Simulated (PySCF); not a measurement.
Ionisation energy of Am⁶⁸⁺ by level of theory

Am⁶⁸⁺ [Ar] 3d9 (2D) → Am⁶⁹⁺ [Ar] 3d8 (3F), as a difference of total energies. All numbers are calculated (PySCF 2.14, the spin-free X2C one-electron Hamiltonian (Gaussian nucleus), in an even-tempered Gaussian basis (17 s from 21 bohr⁻², ratio 2.5; 13 p from 27 bohr⁻², ratio 2.5; 7 d from 27 bohr⁻², ratio 2.5; 4 f from 110 bohr⁻², ratio 2.7; 3 g from 160 bohr⁻², ratio 2.7)). Correlated levels: outer shells: [Ne] frozen; virtual orbitals above 40 to 60 times the deepest correlated orbital energy dropped. The calculations carry no spin-orbit coupling.

```csv
method,ionisation energy (eV)
UHF,8308.1
LDA,8306.5
PBE,8305.2
PBE0,8306.5
r2SCAN,8305.0
PW91,8305.9
r2SCAN0,8306.4
MP2 (outer shells),8309.9
SCS-MP2 (outer shells),8309.6
```

Spin-orbit coupling is strong in these open shells (close to jj coupling). The scalar numbers leave it out and a first-order estimate fails, so it can dominate the gap to the real levels.

Breit and QED terms and the two-electron picture change are absent.

For comparison: 8210 ± 50 eV (theoretical estimate listed by NIST; NIST Atomic Spectra Database, ionization energies).
